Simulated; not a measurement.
The numbers below are computed, except where a source is named.
All-electron atom: Cs II in [Xe].

Code: a radial shooting solver on a logarithmic mesh with Libxc functionals. Model: scalar-relativistic Kohn-Sham, r2SCAN, spin-polarised, spherical densities, finite nucleus; meta-GGA in the generalised Kohn-Sham scheme; Fermi nuclear charge, rms radius 4.8041 fm.

Energy parts (eV):
| part | energy |
|---|---|
| total | -211909.05 |
| kinetic | 223266.14 |
| electron-nucleus | -512486.04 |
| Hartree | 82549.04 |
| exchange-correlation | -5238.20 |

Orbitals (lengths in bohr, moments of r in powers of bohr; <r^-3> diverges for s and p1/2; r(max) is where P^2 peaks; r(90%) holds 90 % of the orbital's charge):
orbital  occ.  eigenvalue (eV)      <r^4>  <r^-3>  r(90%)   r(max)
1s          2        -35864.21  2.250e-06       -  0.0470  0.01678
2s          2        -5648.027  0.0003780       -   0.173  0.09483
2p          6        -5063.929  0.0002749    6588   0.160  0.07620
3s          2        -1185.308    0.01574       -   0.438   0.2721
3p          6        -996.1727    0.01653    1289   0.444   0.2663
3d         10        -718.9213    0.01419   176.5   0.428   0.2207
4s          2        -230.5162     0.4347       -   0.999   0.6429
4p          6        -169.7128     0.5841   260.2    1.08   0.6730
4d         10         -80.9051      1.115   28.34    1.27   0.7205
5s          2         -32.7314      17.94       -    2.54    1.550
5p          6         -19.0967      36.75   30.93    3.04    1.779

The highest occupied level is 5p at -19.097 eV. For comparison, the ionisation energy in NIST's Atomic Spectra Database is 23.157 eV (measured). In exact Kohn-Sham theory the highest level is minus the ionisation energy, but local and semilocal functionals leave it too shallow, through self-interaction and a potential that decays too fast; potentials with the right tail come closer. Summed over all electrons, <r^2> = 50.80 bohr^2, which gives a Langevin (diamagnetic) susceptibility term of -40.2 x 10^-6 cm^3/mol. The electron density at the nucleus is 3.063e+05 e/bohr^3 (large components only). The density falls to 0.001 e/bohr^3 at r = 4.02 bohr.

Time and hardware: the run behind this took 0.22 s (wall time) on one thread (processor not recorded).
